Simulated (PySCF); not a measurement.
## Calculated NMR data

PySCF 2.14.0 with density-fitted response routines calculation with shieldings: GIAO PBE0/pcSseg-1 and geometry: GFN2-xTB; non-relativistic Hamiltonian, no solvent model, one computed conformer, equivalent nuclei averaged.

Referencing at the same level of theory: 1H (σ = 31.72 ppm) and 13C (σ = 186.93 ppm) against TMS. Splittings of carbon signals by F and P are missing where no couplings were computed. Where no couplings were computed, multiplicities follow the n + 1 count of equivalent neighbours, and m marks all less simple cases (inequivalent or close neighbours, rings, F or P nearby). Shifts are as computed. Against solution values, carbons near 30 ppm lie about +3 ppm off and those near 130 ppm about +5 ppm. Of 1211 compounds with measured shifts, 218 miss one by over three times the rms of a fit or turn the order of signals round; such compounds aren't used in these exercises.

**1.** SMILES C/C=C(\[SiH2]F)C(F)(F)F, C4H6F4Si. 1H NMR (400 MHz, computed): δ 7.47 (m, 1H), 5.50 (m, 2H), 2.25 (d, 3H). 13C{1H} NMR (computed): δ 159.8, 133.7, 132.3, 21.8.

**2.** SMILES Cc1cc(C)pcn1, C6H8NP. 1H NMR (400 MHz, computed): δ 10.50 (m, 1H), 7.68 (m, 1H), 2.91 (s, 3H), 2.86 (m, 3H). 13C{1H} NMR (computed): δ 192.3, 190.2, 161.8, 129.8, 29.6, 28.2.

Of two timed runs behind this (PBE0/pcSseg-1 NMR shielding; inputs of 15 to 16 atoms), the shorter took 63 s of wall time and the longer 89 s, on one thread (processor not recorded).
